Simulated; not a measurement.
The numbers below are computed, except where a source is named.
All-electron atom: neutral protactinium in [Rn] 5f2 6d1 7s2. Level of theory: scalar-relativistic Kohn-Sham, r2SCAN, spin-polarised, spherical densities, finite nucleus; open shells are filled with parallel spins first (spin-orbit coupling, left out, can overturn this in heavy ions); meta-GGA in the generalised Kohn-Sham scheme; Fermi nuclear charge, rms radius 5.6995 fm (a radial shooting solver on a logarithmic mesh with Libxc functionals).

Normalised radial functions P(r) = r R(r), r in bohr:

| r | 5f up | 6d down |
|---|---|---|
| 0.00145 | 0.0000 | 0.0000 |
| 0.001997 | 0.0000 | 0.0000 |
| 0.00275 | 0.0000 | 0.0001 |
| 0.003817 | 0.0000 | 0.0002 |
| 0.005257 | 0.0000 | 0.0005 |
| 0.007239 | 0.0000 | 0.0011 |
| 0.01005 | 0.0001 | 0.0025 |
| 0.01384 | 0.0003 | 0.0055 |
| 0.01906 | 0.0010 | 0.0117 |
| 0.02625 | 0.0030 | 0.0237 |
| 0.03644 | 0.0087 | 0.0450 |
| 0.05018 | 0.0233 | 0.0750 |
| 0.0691 | 0.0567 | 0.1054 |
| 0.09592 | 0.1253 | 0.1114 |
| 0.1321 | 0.2322 | 0.0581 |
| 0.1819 | 0.3509 | -0.0567 |
| 0.2505 | 0.3986 | -0.1551 |
| 0.3478 | 0.2619 | -0.1101 |
| 0.4789 | -0.0798 | 0.0872 |
| 0.6595 | -0.5003 | 0.2497 |
| 0.9156 | -0.7888 | 0.1634 |
| 1.261 | -0.8180 | -0.1433 |
| 1.736 | -0.6565 | -0.4440 |
| 2.391 | -0.4286 | -0.5618 |
| 3.319 | -0.2312 | -0.5103 |
| 4.571 | -0.1093 | -0.3781 |
| 6.295 | -0.0416 | -0.2217 |
| 8.739 | -0.0111 | -0.0839 |
| 12.03 | -0.0020 | -0.0190 |

5f up: eigenvalue -2.703 eV, 1 radial node at r = 0.450 bohr, <r> = 1.60 bohr, 90 % of the charge inside 2.67 bohr. 6d down (empty): eigenvalue -1.592 eV, 3 radial nodes at r = 0.157, 0.422, 1.10 bohr, <r> = 3.51 bohr, 90 % of the charge inside 5.68 bohr.

The run behind this took 3.9 s (wall time) on one thread (processor not recorded).
